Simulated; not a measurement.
I V, 49 electrons, occupied as [Kr] 4d10 5s2 5p1.

All-electron calculation, Dirac Kohn-Sham, LDA (Slater exchange, Perdew-Wang correlation), spin-unpolarised, spherical densities, point nucleus; open shells fill j = l - 1/2 first. Program: a radial shooting solver on a logarithmic mesh with Libxc functionals.

Energy parts (hartree):
part                        energy
total                  -7109.56808
kinetic                 7534.51057
electron-nucleus      -17203.85459
Hartree                 2734.10518
exchange-correlation    -174.32924

Orbitals (lengths in bohr, moments of r in powers of bohr; r(90%) holds 90 % of the orbital's charge):
orbital  occ.  eigenvalue (hartree)      <r>      <r^4>  r(90%)     <r^2>
1s1/2       2             -1211.636  0.02725  2.650e-06  0.0490  0.001006
2s1/2       2             -188.5934   0.1168  0.0004505   0.181   0.01616
2p1/2       2             -177.1404  0.09850  0.0002873   0.162   0.01194
2p3/2       4             -166.1762   0.1042  0.0003447   0.169   0.01323
3s1/2       2             -39.38003   0.3142    0.01944   0.462    0.1130
3p1/2       2             -34.63621   0.3043    0.01851   0.458    0.1076
3p3/2       4             -32.57343   0.3159    0.02132   0.474    0.1158
3d3/2       4             -24.18322   0.2866    0.01734   0.451   0.09733
3d5/2       6             -23.74893   0.2903    0.01812   0.456   0.09969
4s1/2       2              -8.26804   0.7393     0.5626    1.07    0.6179
4p1/2       2              -6.60917   0.7714     0.7003    1.13    0.6784
4p3/2       4              -6.20203   0.7997     0.8089    1.17    0.7290
4d3/2       4              -3.52653   0.9069      1.553    1.38    0.9603
4d5/2       6              -3.46222   0.9179      1.629    1.40    0.9835
5s1/2       2              -2.12511    1.782      18.05    2.54     3.549
5p1/2       1              -1.69432    1.983      28.16    2.85     4.406
5p3/2       0              -1.63355    2.045      31.70    2.93     4.682

The highest occupied level is 5p1/2 at -46.105 eV. Summed over all electrons, <r^2> = 28.76 bohr^2, which gives a Langevin (diamagnetic) susceptibility term of -22.8 x 10^-6 cm^3/mol.

The calculation behind this needed 0.18 s on one thread (processor not recorded).
